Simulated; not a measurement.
The gradient vanishes at this geometry of Al2H4N (charge +1) (point group Cs).

```xyz
7

Al    -0.3035     0.8014    -0.1672
N     -1.4285    -0.5176     0.1312
Al     2.1972    -0.1047    -0.0122
H     -0.5111     2.3285    -0.4865
H     -2.4414    -0.3934     0.1227
H     -1.2093    -1.4896     0.3326
H      3.6966    -0.6246     0.0793
```
Charge +1, spin multiplicity 1.

Is this stationary point a minimum or a saddle point for PBE/def2-TZVP, restricted? Give the evidence from the Hessian.

Minimum. Vibrational wavenumbers (cm⁻¹): 113, 227, 286, 336, 351, 457, 499, 515, 691, 824, 1527, 1906, 1957, 3466, 3559. Another start of this set ends 22.6 kcal/mol lower at this level (bonds 1 Al–Al, 4 Al–H, 2 Al–N, 1 H–N; C2v).
